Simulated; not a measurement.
Mulliken charges of `OC1=NB1` from PBE/def2-TZVPP (PBE0-D4/def2-TZVP geometry).

```csv
atom,x (Å),y (Å),z (Å),charge (e)
O1,0.726,0.551,-1.320,-0.198
C2,0.164,0.142,-0.213,0.359
N3,-0.597,-0.876,0.064,-0.134
B4,-0.289,-0.006,1.151,-0.262
H5,0.490,-0.068,-2.030,0.202
H6,-0.451,0.193,2.302,0.033
```

Problem. By hand: the dipole of these point charges (1 e Å = 4.8032 D).

Solution. Σ q r = (0.155, 0.053, -0.459) e Å, of length 0.487 e Å = 2.34 D.

Problem. How does the dipole of the full density compare? (Estimate.)

Solution. Computed: (0.111, 0.092, -0.191) e Å, 1.15 D; the point charges give 2.03 times that, at 20° from its direction.

Point charges leave out the atoms' own dipoles, such as those of lone pairs, and Mulliken's split depends on the basis, so the two needn't agree.

Wall times of runs on this molecule (6 atoms): PBE0-D4/def2-TZVPP single point, 1.2 s; PBE0-D4/def2-TZVP vibrational analysis, 36 s. They ran on 2 threads of Arm Neoverse V2. The hosts were shared, so the times are rough. The program was a development build.
